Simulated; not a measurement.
Gas-phase electronic energies from the program, PBE0-D4/def2-TZVP geometries. CCSD(T)/CBS is the MP2 limit (def2-TZVPP, def2-QZVPP) plus CCSD(T) − MP2 in def2-TZVPP, frozen cores. This one scheme is used for every species. DFT in def2-TZVPP. Each species was taken in one conformer, which may not be the lowest.

`C#CC[SiH2]C` + HCl → `C[SiH2]Cl` + `C#CC`  (ligand exchange at the Si–C bond)

```csv
level,ΔE (kcal/mol)
PBE0-D4,-24.1
SCS-MP2/def2-TZVPP,-24.6
```

(1) What does CCSD(T)/CBS give? (Best estimate.)

Largest T1 diagnostic among the species: 0.011.

## Answers

(1) Computed: -24.4 kcal/mol. The listed levels differ from it by 0.3, -0.2 kcal/mol.

In def2-TZVPP, CCSD(T) changes the Hartree–Fock value by +5.1 kcal/mol (the triples alone add +0.6 kcal/mol) and MP2 changes it by +4.6 kcal/mol. The D4 term adds +1.6 kcal/mol with B3LYP and +1.0 kcal/mol with PBE0; it sums over pairs of atoms, weighted by their polarisabilities, and B3LYP, whose exchange is more repulsive, gets the larger term.

B3LYP here is the variant with VWN-RPA as its local correlation; programs differ in this.

CCSD(T)/CBS has its own doubt, a few kJ/mol and more with outer-core shells, so smaller differences from it don't rank the levels.

Wall-clock times of runs on species here (2 to 13 atoms): CCSD(T)/def2-QZVPP single point, 0.95 s on 2 threads; MP2/def2-QZVPP single point (2 runs), 19 to 27 s each on 2 to 4 threads. The processor was Arm Neoverse V1 (where recorded). Some hosts were shared, so the times are rough. The program was a development build.
